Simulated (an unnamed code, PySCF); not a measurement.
HF/3-21G against CAM-B3LYP for NiF2. Each level is taken at its own relaxed geometries (PySCF for HF/3-21G; the unnamed code for the rest; where no basis is named, def2-TZVP; DFT functionals carry a dispersion term only where D3 is named; B3LYP without a tag has the VWN-RPA local term).

The structure compared is the lowest at CAM-B3LYP among those that both levels reach and that pass the checks made (modes over 15 cm⁻¹, clear bonding, no singlet with degenerate open orbitals and, where defined, T1 under 0.022 for singlets or 0.03 for open shells and <S²> within 0.1 of the pure value). Its geometry at HF/3-21G:

```xyz
3

Ni     0.0000    -0.0002     0.0000
F      1.7307     0.0119     0.0155
F     -1.7307    -0.0117    -0.0155
```
Charge 0, spin multiplicity 3.

```
quantity                                              HF/3-21G  BLYP/6-31G*  B3LYP/6-31G*  r2SCANh  CAM-B3LYP
----------------------------------------------------  --------  -----------  ------------  -------  ---------
mean F–Ni bond of the triplet (Å)                        1.731        1.692         1.691    1.708        ___
highest mode of the triplet (cm⁻¹)                         863          851           867      812        ___
harmonic zero-point energy of the triplet (kcal/mol)      2.56         2.49          2.51     2.42        ___
```

Estimate the withheld CAM-B3LYP values from the levels shown.


- mean F–Ni bond of the triplet (Å), CAM-B3LYP: 1.705
- highest mode of the triplet (cm⁻¹), CAM-B3LYP: 813
- harmonic zero-point energy of the triplet (kcal/mol), CAM-B3LYP: 2.43

HF/3-21G − CAM-B3LYP: mean F–Ni bond of the triplet (Å) +0.026; highest mode of the triplet (cm⁻¹) +50; harmonic zero-point energy of the triplet (kcal/mol) +0.13.

Open shells are unrestricted. Only some starts were tried; other isomers or loose complexes may lie lower. Multiplicity 1 is left out (<S²> = 1.001 at CAM-B3LYP). Multiplicity 5 is left out (unconverged or unlike at the two levels, or too high above the lowest end found). Modes are matched by rank, not by symmetry. The multiplicity alone is fixed; the levels may sit in different spatial states. CCSD(T) was run as well, but none of its ends passes the checks.

CAM-B3LYP is itself an approximate functional, so these are differences between two approximations. Differences are taken before rounding.
Like structures have the same bonds, angles within 12° and torsions within 30°; open shells and d-metal species must also agree within 0.045 Å and 12 % in the top mode, and such a diatomic may not be both longer by over 0.015 Å and stiffer by over 3 % at one level, to screen out the grossest mismatches of electronic state.
Bonds are judged by distance (1.2 times the sum of covalent radii, 1.32 for bridging hydrogen, 1.5 where pieces are held stiffly; atoms across a flat four-ring of two O, N, S or halogen bridges, and doubly bridged s-block atoms, are not joined).
